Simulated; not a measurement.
Total energies of GaH2(iPr) (C₃H₉Ga) from the program at PBE0-D4/def2-TZVP, gas phase (1 Eh = 27.2114 eV = 2625.5 kJ/mol). The reference geometry is relaxed at PBE0-D4/def2-SVP.

```json
{"state": "charge 0 singlet", "geometry": "reference", "energy (Eh)": "-2044.20712"}
{"state": "charge 1 doublet", "geometry": "reference", "energy (Eh)": "-2043.87153"}
{"state": "free Ga atom (doublet)", "geometry": "–", "energy (Eh)": "-1924.55212"}
{"state": "free H atom (doublet)", "geometry": "–", "energy (Eh)": "-0.50104"}
{"state": "free C atom (triplet)", "geometry": "–", "energy (Eh)": "-37.80537"}
```

(1) Work out the vertical ionisation energy to the doublet.

(2) What is the binding energy per atom against free atoms?

(1) E(charge 1 doublet) − E(charge 0 singlet) = -2043.87153 − (-2044.20712) = 0.33559 Eh = 9.13 eV. For comparison, −ε of the highest occupied level is 7.16 eV at this level, 1.97 eV less.

(2) Atoms: 1 × (-1924.55212) + 9 × (-0.50104) + 3 × (-37.80537) = -2042.47759 Eh. Binding: -2042.47759 − (-2044.20712) = 1.72953 Eh = 47.06 eV, or 3.62 eV for each of 13 atoms (no zero-point energy, no counterpoise term).

Time and hardware: of two timed runs behind this (PBE0-D4/def2-TZVP single point; inputs of 13 atoms), the shorter needed 3.7 s of wall time and the longer 7 s, on 4 threads of Arm Neoverse V1. Launch command: `dft run in.yaml --threads 4 --pin off --events-out ev --progress --plain --max-ram 3916MiB`. The hosts were shared, and the program was a development build.
